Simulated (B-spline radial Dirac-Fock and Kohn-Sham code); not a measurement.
## Cm³⁺ 3p3/2: cross section and angular parameters

System: the Cm³⁺ ion in the configuration [Rn] 5f7; threshold 4854.3 eV (orbital energy of the model). These are calculated numbers from a radial B-spline solver; the model is Dirac-Hartree-Slater photoionisation with a Latter tail; cross sections with all multipoles, angular parameters from the dipole term and its interference with E2.

For linearly polarised light dσ/dΩ = σ/(4π) [1 + β P₂(cos θ) + (δ + γ cos²θ) sin θ cos φ], with θ from the polarisation vector and φ the angle between the beam and the projection of the electron momentum on the plane normal to the polarisation.

```
hν (eV)  σ (kb)      β       γ      δ
   5380    53.7  0.901   0.359  0.118
 5414.7    53.1  0.925   0.360  0.111
   6000    44.4  1.189   0.251  0.046
   6810    35.1  1.372   0.072  0.021
   7880       ?      ?       ?      ?
 9251.7    19.1  1.594  -0.085  0.023
  10300    15.2  1.639  -0.042  0.029
  12000    10.9  1.684   0.092  0.037
```

Task: Give the values at 7880 eV.

Result: σ = 26.4 kb, β = 1.502, γ = -0.058, δ = 0.017.
